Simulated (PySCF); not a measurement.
Level of theory: ωB97X-D3(BJ)/def2-TZVP // PBE0-D3(BJ)/def2-SVP (PySCF). Gas-phase values, no solvent. 

Reference species: [Ga(H)3(NH3)] (neutral, multiplicity 1).

```yaml
S1 oscillator strength: 0.009
HOMO: -9.99 eV
dipole_moment: 5.13 D
```

After one change: the S1 oscillator strength hardly moves; the HOMO goes up by 0.04 eV; the dipole moment falls by 0.41 D.

Problem. What was changed between the two runs? The new species is one of these.
(A) [Ga(H)3(CO)]
(B) [Ga(H)3(CH3CN)]
(C) [Ga(H)3(N(CH3)3)]
(D) [Ga(H)3(NCH)]

Solution. C, [Ga(H)3(N(CH3)3)]
